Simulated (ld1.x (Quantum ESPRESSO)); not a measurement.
**Pseudopotential generation for europium (Eu): PAW, PBEsol, scalar-relativistic.**

europium, PAW, made with ld1.x (Quantum ESPRESSO) 7.5 (PBEsol, scalar-relativistic). Core [Kr] 4d10, reference 4f7 5s2 5p6 5d0 6s1.75 6p0 (charge +0.25). Waves: 5s (bound): rcut 2.10, rcutus 2.65 bohr; 6s (bound): rcut 2.10, rcutus 2.65 bohr; 5p (bound): rcut 2.15, rcutus 3.00 bohr; 6p (bound, empty): rcut 2.15, rcutus 3.00 bohr; 5d (bound, empty): rcut 2.05, rcutus 2.45 bohr; 5d channel at 0.55 Ry: rcut 2.05, rcutus 2.45 bohr; 4f (bound): rcut 1.10, rcutus 1.35 bohr; 4f channel at 1.75 Ry: rcut 1.10, rcutus 1.35 bohr. Local part: all-electron potential smoothed inside 2.60 bohr (lloc = -2). Core correction: a·sin(br)/r model core, default radius (ld1.x builds one for every PAW set, though the input has nlcc=.false.). Augmentation charge: PSQ, inside the norm-conserving radii.

All-electron outer shells of the reference configuration (PBEsol, scalar-relativistic, ld1.x):

```csv
shell,level (eV),outermost node (bohr),outermost maximum (bohr)
4p,-259.46,0.30,0.55
4d,-136.15,0.27,0.57
5s,-46.15,0.67,1.23
5p,-25.24,0.72,1.41
6s,-4.81,1.66,3.56
4f,-4.19,–,0.60
5d,-2.87,0.82,2.13
6p,-2.15,2.01,4.68
```

What the tests gave:

| Property | Result |
| --- | --- |
| Cutoffs needed | 90 Ry and 160 Ry (the cutoffs (Ry, on a coarse ladder) from which the occupation-weighted sum of valence levels, in a spherical-Bessel basis at the reference potential, stays within 10 and 1 mRy of its value at 400 Ry) |
| Ghost test | no extra level below or beside the all-electron valence levels (s, p, d, f tested) (spherical-Bessel basis up to 400 Ry, 20 bohr box) |
| Configuration tests | test run stopped at test 5 of 7 (negative rho), 1 before it not solved; not counted: 4f8 5s2 5p6 5d0 6s0 6p0 (solver errors, printed error -2366 eV) |
| Lowest eigenvalue of the overlap operator | 0.08 (s channel) |
| Density cutoff estimated by the generator | 470 Ry |

Generation and tests took about 2 s on one core of a shared server CPU.
